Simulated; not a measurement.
Results at the PBE0-D4/def2-TZVP geometry: size of the dipole moment (PBE/def2-TZVPP) 0.79 D; size of the dipole moment (B3LYP/def2-TZVPP) 0.81 D; HOMO–LUMO gap (PBE0/def2-TZVPP) 4.32 eV.

Each molecule was computed in one conformer, which needn't be the lowest.

Which molecule gave them?
A. `[F][Ti]([F])([F])[F]`
B. `O=C=[N][Ti]([F])([F])[N]=C=O`
C. `[OH][Ti]([OH])([OH])[SH]`
D. `[SeH][Ti]([SeH])([SeH])[SeH]`

D. The others give `[F][Ti]([F])([F])[F]`: 0.00, 0.00, 9.42; `[OH][Ti]([OH])([OH])[SH]`: 2.88, 2.91, 5.54; `O=C=[N][Ti]([F])([F])[N]=C=O`: 0.05, 0.07, 5.79.

B3LYP here is the variant with VWN-RPA as its local correlation; programs differ in this.

Wall-clock times of runs on species here: PBE0-D4/def2-TZVP vibrational analysis (4 runs), 43 s to 2.9 min each. They ran on 2 to 4 threads of AMD EPYC 7R13 or Arm Neoverse V1, plus one NVIDIA H100 GPU for 2 of the runs. Shared hosts and GPUs; development build.
